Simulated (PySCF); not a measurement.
Isomers of C4H16N2OSi2, mass 164.080 u with the commonest isotopes. Computed with PBE0/pcSseg-1 in PySCF (dipole) on a GFN2-xTB geometry, gas phase. One conformer each, none proved a minimum here; rigid rotors.

Question: Order these by out-of-plane moment Σ m c² = (Ia + Ib − Ic)/2, smallest first.
A. `[CH3:1][NH:2][Si@@H:3]([NH2:4])[O:5][Si:6]([CH3:7])([CH3:8])[CH3:9]` with C1–N2–Si3–N4 -173°, N2–Si3–N4–H 175° and 41°, N2–Si3–O5–Si6 -74°
B. `[CH3:1][NH:2][Si@H:3]([NH2:4])[O:5][SiH2:6][CH:7]([CH3:8])[CH3:9]` with C1–N2–Si3–N4 174°, N2–Si3–N4–H -45° and 179°, N2–Si3–O5–Si6 56°, Si3–O5–Si6–C7 -31°, O5–Si6–C7–C8 177°
C. `[CH3:1][CH:2]([CH3:3])[O:4][Si@H:5]([CH3:6])[SiH:7]([NH2:8])[NH2:9]` with C1–C2–O4–Si5 -93°, C2–O4–Si5–C6 -56°, O4–Si5–Si7–N8 -142°, Si5–Si7–N8–H 61° and -71°, Si5–Si7–N9–H -58° and 167°
D. `[CH3:1][CH2:2][SiH2:3][O:4][Si@@H:5]([NH2:6])[N:7]([CH3:8])[CH3:9]` with C1–C2–Si3–O4 -179°, C2–Si3–O4–Si5 -54°, Si3–O4–Si5–N6 123°, O4–Si5–N6–H -65° and 70°, O4–Si5–N7–C8 -170°
E. `[CH3:1][CH2:2][CH2:3][O:4][Si@:5]([NH2:6])([SiH3:7])[NH:8][CH3:9]` with C1–C2–C3–O4 65°, C2–C3–O4–Si5 -135°, C3–O4–Si5–N6 47°, O4–Si5–N6–H 44° and 180°, O4–Si5–N8–C9 170°
F. `[CH3:1][Si@:2]([NH2:3])([OH:4])[NH:5][CH2:6][CH2:7][CH2:8][SiH3:9]` with C1–Si2–N3–H -118° and 17°, C1–Si2–O4–H -69°, C1–Si2–N5–C6 162°, Si2–N5–C6–C7 97°, N5–C6–C7–C8 -72°
G. `[CH3:1][NH:2][Si@:3]([NH2:4])([SiH3:5])[O:6][CH:7]([CH3:8])[CH3:9]` with C1–N2–Si3–N4 77°, N2–Si3–N4–H -71° and 65°, N2–Si3–O6–C7 -169°, Si3–O6–C7–C8 -92°

Answer: D (28.51 u·Å²), F (85.08 u·Å²), E (92.33 u·Å²), G (97.81 u·Å²), A (100.33 u·Å²), C (118.13 u·Å²), B (121.26 u·Å²).

Question: Order these by radius of gyration √(Σ m r²/M), smallest first.
A. `[CH3:1][CH:2]([CH3:3])[O:4][Si@H:5]([CH3:6])[SiH:7]([NH2:8])[NH2:9]` with C1–C2–O4–Si5 -93°, C2–O4–Si5–C6 -56°, O4–Si5–Si7–N8 -142°, Si5–Si7–N8–H 61° and -71°, Si5–Si7–N9–H -58° and 167°
B. `[CH3:1][CH2:2][CH2:3][O:4][Si@:5]([NH2:6])([SiH3:7])[NH:8][CH3:9]` with C1–C2–C3–O4 65°, C2–C3–O4–Si5 -135°, C3–O4–Si5–N6 47°, O4–Si5–N6–H 44° and 180°, O4–Si5–N8–C9 170°
C. `[CH3:1][NH:2][Si@:3]([NH2:4])([SiH3:5])[O:6][CH:7]([CH3:8])[CH3:9]` with C1–N2–Si3–N4 77°, N2–Si3–N4–H -71° and 65°, N2–Si3–O6–C7 -169°, Si3–O6–C7–C8 -92°
D. `[CH3:1][Si@:2]([NH2:3])([OH:4])[NH:5][CH2:6][CH2:7][CH2:8][SiH3:9]` with C1–Si2–N3–H -118° and 17°, C1–Si2–O4–H -69°, C1–Si2–N5–C6 162°, Si2–N5–C6–C7 97°, N5–C6–C7–C8 -72°
E. `[CH3:1][CH2:2][SiH2:3][O:4][Si@@H:5]([NH2:6])[N:7]([CH3:8])[CH3:9]` with C1–C2–Si3–O4 -179°, C2–Si3–O4–Si5 -54°, Si3–O4–Si5–N6 123°, O4–Si5–N6–H -65° and 70°, O4–Si5–N7–C8 -170°

Answer: C (2.352 Å), B (2.420 Å), A (2.553 Å), D (2.621 Å), E (2.669 Å).

Question: Order these by dipole moment, largest first.
A. `[CH3:1][Si@:2]([NH2:3])([OH:4])[NH:5][CH2:6][CH2:7][CH2:8][SiH3:9]` with C1–Si2–N3–H -118° and 17°, C1–Si2–O4–H -69°, C1–Si2–N5–C6 162°, Si2–N5–C6–C7 97°, N5–C6–C7–C8 -72°
B. `[CH3:1][NH:2][Si@:3]([NH2:4])([SiH3:5])[O:6][CH:7]([CH3:8])[CH3:9]` with C1–N2–Si3–N4 77°, N2–Si3–N4–H -71° and 65°, N2–Si3–O6–C7 -169°, Si3–O6–C7–C8 -92°
C. `[CH3:1][CH2:2][SiH2:3][O:4][Si@@H:5]([NH2:6])[N:7]([CH3:8])[CH3:9]` with C1–C2–Si3–O4 -179°, C2–Si3–O4–Si5 -54°, Si3–O4–Si5–N6 123°, O4–Si5–N6–H -65° and 70°, O4–Si5–N7–C8 -170°
D. `[CH3:1][NH:2][Si@H:3]([NH2:4])[O:5][SiH2:6][CH:7]([CH3:8])[CH3:9]` with C1–N2–Si3–N4 174°, N2–Si3–N4–H -45° and 179°, N2–Si3–O5–Si6 56°, Si3–O5–Si6–C7 -31°, O5–Si6–C7–C8 177°

Answer: A (1.73 D), D (1.46 D), B (1.16 D), C (0.76 D).

```tsv
SMILES	point group	Ia (u·Å²)	Ib (u·Å²)	Ic (u·Å²)	κ	μa (D)	μb (D)	μc (D)
CN[Si@](N)([SiH3])OC(C)C	C1	347.19	657.93	809.51	-0.65	0.21	1.01	0.54
CC[SiH2]O[Si@@H](N)N(C)C	C1	205.01	992.55	1140.55	-0.93	0.46	0.50	0.34
CCCO[Si@](N)([SiH3])NC	C1	328.46	724.92	868.73	-0.76	0.25	1.09	0.61
C[Si@](N)(O)NCCC[SiH3]	C1	260.28	952.29	1042.42	-0.94	1.56	0.48	0.57
CN[Si@@H](N)O[Si](C)(C)C	C1	338.08	669.86	807.27	-0.70	0.13	0.07	1.11
CC(C)O[Si@H](C)[SiH](N)N	C1	272.65	914.94	951.33	-0.97	0.61	0.99	0.29
CN[Si@H](N)O[SiH2]C(C)C	C1	312.41	730.05	799.93	-0.88	0.14	0.99	1.07
```

Timing: 7 timed runs behind this (PBE0/pcSseg-1 NMR shielding; inputs of 25 atoms) took 73 s to 3.5 min of wall time each (median 82 s), on one thread of Arm Neoverse V1 or Intel Xeon at 2.5 GHz (where recorded). Some hosts were shared with other jobs, which can slow a run.
